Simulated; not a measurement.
`[CH3][Sn-]1[O]C=CC=[O+]1`, 13 atoms. Charge 0, multiplicity 1. Correlated methods include outer-core shells of Sn, which these sets cover unevenly. Sn takes the def2 core potential. All runs use 4 threads of an Arm Neoverse V2 on a shared host. Correlated methods freeze the cores.

(1) How many basis functions does each run have, and how long does it take? RKS LC-ωPBE/def2-TZVPP energy; RKS PBE0-D4/def2-TZVP frequencies; RHF-MP2/def2-TZVPP energy; RKS HSE06 (plane-wave form)-D4/def2-TZVPP energy; RKS PBE0-D4/def2-TZVP relaxation (10 steps); RKS PBE0-D4/def2-SVP energy; RKS ωB97M-V/def2-QZVPP energy; RKS PBE0-D4/def2-QZVPP energy; RKS SPW92 (LDA)/def2-TZVPP energy; RKS PBE-D4/def2-TZVPP energy and forces; RHF-CCSD(T)/def2-SVP energy; RKS ωB97M-V/def2-SVP energy. (Estimate.)

## Answers

(1) Computed: Other jobs shared the machine, so times are rough.

| level | job | functions | wall time | peak host memory (GiB) |
| --- | --- | --- | --- | --- |
| RKS PBE0-D4/def2-SVP | energy | 140 | 1.9 s | 0.41 |
| RKS SPW92 (LDA)/def2-TZVPP | energy | 320 | 2.5 s | 0.51 |
| RKS LC-ωPBE/def2-TZVPP | energy | 320 | 4.9 s | 0.79 |
| RKS PBE-D4/def2-TZVPP | energy and forces | 320 | 5.5 s | 0.52 |
| RKS ωB97M-V/def2-SVP | energy | 140 | 7 s | 0.55 |
| RKS HSE06 (plane-wave form)-D4/def2-TZVPP | energy | 320 | 7 s | 1.2 |
| RHF-MP2/def2-TZVPP | energy | 320 | 9.5 s | 1.2 |
| RKS PBE0-D4/def2-QZVPP | energy | 604 | 17 s | 3 |
| RKS ωB97M-V/def2-QZVPP | energy | 604 | 37 s | 3.3 |
| RHF-CCSD(T)/def2-SVP | energy | 140 | 39 s | 1.3 |
| RKS PBE0-D4/def2-TZVP | relaxation (10 steps) | 272 | 79 s | 1 |
| RKS PBE0-D4/def2-TZVP | frequencies | 272 | 6.7 min | 1.1 |

LC-ωPBE has ω = 0.4 bohr⁻¹.
